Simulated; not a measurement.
Someone meant to run B3LYP/3-21G on C₄H₁₂NSi (SMILES CCN([SiH2])CC), doublet, geometry from GFN2-xTB.

The input:
Input:
```yaml
crystal:
  periodic: [false, false, false]
  atoms:
    - {symbol: C, position_ang: [-1.92588498, -1.47617990, 0.27048554]}
    - {symbol: C, position_ang: [-1.32633614, -0.46979559, -0.71344287]}
    - {symbol: N, position_ang: [-0.06969928, 0.09220358, -0.28885846]}
    - {symbol: Si, position_ang: [-0.04972511, 1.47568774, 0.74674623]}
    - {symbol: C, position_ang: [1.04653451, -0.81889710, -0.37668487]}
    - {symbol: C, position_ang: [2.38788111, -0.10770221, -0.30523138]}
    - {symbol: H, position_ang: [-2.06050484, -1.00546581, 1.24188278]}
    - {symbol: H, position_ang: [-1.27282797, -2.33752206, 0.38830128]}
    - {symbol: H, position_ang: [-2.89091225, -1.82184768, -0.09181394]}
    - {symbol: H, position_ang: [-2.03332417, 0.35026801, -0.85711114]}
    - {symbol: H, position_ang: [-1.18066480, -0.95900663, -1.68577292]}
    - {symbol: H, position_ang: [-1.42399733, 1.93135749, 0.92786370]}
    - {symbol: H, position_ang: [0.81558417, 2.50399472, 0.17296268]}
    - {symbol: H, position_ang: [1.00425351, -1.57734528, 0.42124379]}
    - {symbol: H, position_ang: [0.97433300, -1.35093247, -1.33503215]}
    - {symbol: H, position_ang: [3.19181521, -0.82441872, -0.45747408]}
    - {symbol: H, position_ang: [2.44946617, 0.65745251, -1.07442893]}
    - {symbol: H, position_ang: [2.51765906, 0.36386136, 0.66618224]}
basis:
  gaussian:
    orbitals: 3-21G.json
hamiltonian:
  xc: b3lypx
magnetization: {spin_polarized: true, initial_magnetization: 1}
```
The basis file holds 3-21G in the JSON format of the Basis Set Exchange.

The log (banner, timings and long lists left out):

```
Error: YAML parse error: error: line 26 column 7: hamiltonian.xc: unknown variant `b3lypx`, expected one of `lda`, `lda-pw`, `pw92`, `pbe`, `pbesol`, `rpbe`, `revpbe`, `blyp`, `pbe0`, `revpbe0`, `b3lyp`, `b3lyp5`, `hse06`, `wpbeh`, `hiss`, `lc_wpbe`, `cam_b3lyp`, `hf`, `r2scan`, `r2scanh`, `r2scan0`, `r2scan50`
  --> <input>:26:7
   |
24 |     orbitals: 3-21G.json
25 | hamiltonian:
26 |   xc: b3lypx
   |       ^ hamiltonian.xc: unknown variant `b3lypx`, expected one of `lda`, `lda-pw`, `pw92`, `pbe`, `pbesol`, `rpbe`, `revpbe`, `blyp`, `pbe0`, `revpbe0`, `b3lyp`, `b3lyp5`, `hse06`, `wpbeh`, `hiss`, `lc_wpbe`, `cam_b3lyp`, `hf`, `r2scan`, `r2scanh`, `r2scan0`, `r2scan50`
27 | magnetization: {spin_polarized: true, initial_magnetization: 1}
   |
```

Q: Read the log to find the mistake, and give the fix.

A: The functional is misspelt as b3lypx. The program stops before any SCF cycle: `Error: YAML parse error: error: line 26 column 7: hamiltonian.xc: unknown variant 'b3lypx'`. Mend: type b3lyp.
Input:
```diff
 hamiltonian:
-  xc: b3lypx
+  xc: b3lyp
 magnetization: {spin_polarized: true, initial_magnetization: 1}
```
The mended run converges to -501.16999 Eh.
